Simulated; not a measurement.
Molecule: BH3 (charge 0, triplet). SMILES of the parent species: B
Geometry from a B3LYP-D3(BJ)/def2-TZVP optimisation:
```
B
H 1 1.1825
H 1 1.2791 2 118.60
H 3 1.1168 1 64.11 2 -105.34
```
Charge 0, spin multiplicity 3.

**Question.** Give the harmonic wavenumbers at B3LYP-D3(BJ)/def2-TZVP (finite differences of forces, unscaled).

**Answer.** 815, 895, 1179, 1973, 2135, 2712 cm⁻¹. Zero-point energy 13.9 kcal/mol.

**Question.** From these and the geometry, give the ideal-gas thermochemistry at 298.15 K and 1 atm (rigid rotor, harmonic oscillator).

**Answer.** Point group Cs, rotational symmetry number 1. Rotational constants 387.8, 134.6, 133 GHz. S(trans) 33.82, S(rot) 14.50, S(vib) 0.38, S(elec, spin only) 2.18, S 50.9 cal/(mol K). H(298) - H(0) 2.46 kcal/mol; G - E(el) 1.2 kcal/mol.
